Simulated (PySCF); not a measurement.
# A survey of $^{15}$N NMR shifts

- shieldings: GIAO PBE0/pcSseg-1
- GFN2-xTB structure
- run in PySCF 2.14
- one conformer, no solvent, equivalent nuclei averaged, relativity neglected

Shieldings were converted by a linear fit to measured shifts: $^{15}$N: δ = -148.07 − 0.921σ (rms 6.3 ppm, 71 shifts vs CH3NO2, solution or neat liquid). A few per cent of atoms miss by over 2 rms, more outside the fitted compound classes.

Problem. Give the $^{15}$N shifts of `C=C[C@@H]1CC[SiH2]N1`, `F[SiH2]N([SiH2]C[SiH3])C1CC1`.

Solution. 
```csv
compound,environment,δ (ppm)
C=C[C@@H]1CC[SiH2]N1,"nitrogen bonded to C, Si, H, in a 5-membered ring",-356.2
F[SiH2]N([SiH2]C[SiH3])C1CC1,"nitrogen bonded to C, 2 Si",-372.0
```

Problem. Match the shifts -33.8, -68.0, -113.5, -337.0, -366.2 ppm to `C=C[SiH2][C@](C)(Cl)CC#N`, `C=C1CCN(C)[SiH2]1`, `NCc1ccccc1`, `CCc1ccccn1`, `C=C/C=N\[Si@H](Cl)CC=C`.

Solution. -33.8: C=C/C=N\[Si@H](Cl)CC=C (imine nitrogen); -68.0: CCc1ccccn1 (pyridine-type ring nitrogen); -113.5: C=C[SiH2][C@](C)(Cl)CC#N (nitrile nitrogen); -337.0: NCc1ccccc1 (amine nitrogen); -366.2: C=C1CCN(C)[SiH2]1 (nitrogen bonded to 2 C, Si, in a 5-membered ring).

Run times: 7 timed runs behind this (PBE0/pcSseg-1 NMR shielding; inputs of 17 to 23 atoms) took 35 s to 2.2 min of wall time each (median 51 s), on one thread of various Arm Neoverse and Intel Xeon processors (where recorded). Some hosts were shared with other jobs.
